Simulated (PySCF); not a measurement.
This PySCF input asks for the NMR shieldings of `[CH2]1[C@@H](C#N)[C@@]2([CH2][GeH2]1)C[C@H]2O`, C$_{7}$H$_{11}$GeNO; the geometry comes from GFN2-xTB.

```python
import basis_set_exchange as bse
import numpy as np
from pyscf import gto, dft
from pyscf.prop import nmr

atoms = """
N     0.182911   -2.352290    1.922608
C     0.222757   -1.785397    0.929585
C     0.250662   -1.033169   -0.300952
C     1.702716   -0.703823   -0.678158
Ge    2.138579    0.824936    0.512111
C     0.221260    1.182782    0.891993
C    -0.511003    0.270202   -0.068408
C    -1.272076    0.843393   -1.232420
C    -2.017333    0.229077   -0.084212
O    -2.679239   -0.973055   -0.319120
H    -0.245863   -1.630607   -1.074248
H     1.742368   -0.401426   -1.725410
H     2.344511   -1.575164   -0.558003
H     2.936631    0.450807    1.726779
H     2.869721    1.937102   -0.186705
H    -0.014681    0.909373    1.923186
H    -0.077606    2.219819    0.751819
H    -1.272310    0.294748   -2.162204
H    -1.313005    1.915580   -1.350948
H    -2.541392    0.898794    0.596144
H    -2.676528   -1.504737    0.486092
"""
names = dict.fromkeys(["N", "C", "Ge", "O", "H"], "pcSseg-1")
basis = {el: gto.basis.parse(bse.get_basis(n, elements=[el], fmt="nwchem")) for el, n in names.items()}
mol = gto.M(atom=atoms, basis=basis, charge=0, verbose=0)
mf = dft.RKS(mol, xc="PBE0")
mf.grids.level = 2
mf.grids.alignment = dft.numint.BLKSIZE   # the property module wants whole blocks of grid points
mf.conv_tol = 1e-9
mf.kernel()

calc = nmr.RKS(mf)   # GIAO
C = mf.mo_coeff
Co = C[:, mf.mo_occ > 0]
resp = mf.gen_response(singlet=True, hermi=2)
def vind(x):   # induced exchange potential for any number of trial vectors
    d = np.einsum("pi,xij,qj->xpq", C, 2 * x.reshape(-1, C.shape[1], Co.shape[1]), Co, optimize=True)
    return np.einsum("xpq,pi,qj->xij", resp(d - d.transpose(0, 2, 1)), C, Co, optimize=True).ravel()
mo1, _ = nmr.rhf.solve_mo1(calc, with_cphf=vind)
sigma = calc.kernel(mo1)
for i, s in enumerate(sigma):   # ppm
    print("%2d %-2s %9.2f" % (i, mol.atom_pure_symbol(i), np.trace(s) / 3))
```

**Question.** Give the expected output.

**Answer.** 
```
 0 N     -31.25
 1 C      58.81
 2 C     152.18
 3 C     170.81
 4 Ge   1451.38
 5 C     169.83
 6 C     151.00
 7 C     160.32
 8 C     127.04
 9 O     292.85
10 H      28.89
11 H      30.35
12 H      30.20
13 H      27.24
14 H      27.44
15 H      29.84
16 H      31.30
17 H      31.00
18 H      31.12
19 H      27.94
20 H      29.84
```

These numbers come from an equivalent density-fitted implementation of the same equations, which agrees with the script to about 0.01 ppm for H and up to a few tenths of a ppm for heavy atoms, so last digits may differ.

Relativistic effects, spin–orbit coupling among them, are left out; they matter for Ge and for the light atoms bonded to it.

Size and cost of the density-fitted run: 249 basis functions, 2.2 min wall time on 1 thread of an Arm Neoverse N1, shared host; peak memory 1.1 GiB.
